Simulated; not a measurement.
Reactions of C$_{3}$H$_{4}$BrF (`CC(F)=CBr`).

Program: an electronic-structure code. Geometries: PBE0-D4/def2-TZVP. ΔE: electronic, gas phase. CCSD(T)/CBS adds triple-zeta CCSD(T) − MP2 to the extrapolated MP2 energy (def2 sets, frozen cores). This one scheme is used for every species. Double bonds are as drawn, so ΔE can hold a change between cis and trans. Functionals use def2-TZVPP. For Br outer-core shells are correlated without core-valence functions, which leaves a few kJ/mol of doubt a bond. Scalar relativity is left out up to krypton. Each species was taken in one conformer, which may not be the lowest.

```
                                                   reaction  r2SCAN-D4 (kJ/mol)  CCSD(T)/CBS(def2) (kJ/mol)
                       `C/C(F)=C/Br` + H₂ → `C=C(C)F` + HBr                 -77                         -82
        `C/C(F)=C/Br` + `N=C(O)O` → `CN=C(O)O` + `F/C=C/Br`                  61                          57
                   `C/C(F)=C/Br` + NH₃ → `C/C(F)=C/N` + HBr                  -8                          -3
`C/C(F)=C/Br` + `C#CC(F)(F)F` → `CC#CC(F)(F)F` + `F/C=C/Br`                  -4                           0
```

Largest T1 diagnostic: 0.013, for `N=C(O)O`.

Wall times of runs on species here (2 to 11 atoms): PBE0-D4/def2-TZVPP single point (11 runs), 0.05 to 3.6 s each; CCSD(T)/def2-TZVPP single point (11 runs), 0.1 s to 5.6 min each. They ran on 2 to 4 threads of various AMD EPYC, Arm Neoverse and Intel Xeon processors (where recorded). Some hosts were shared with other jobs. The program was a development build.
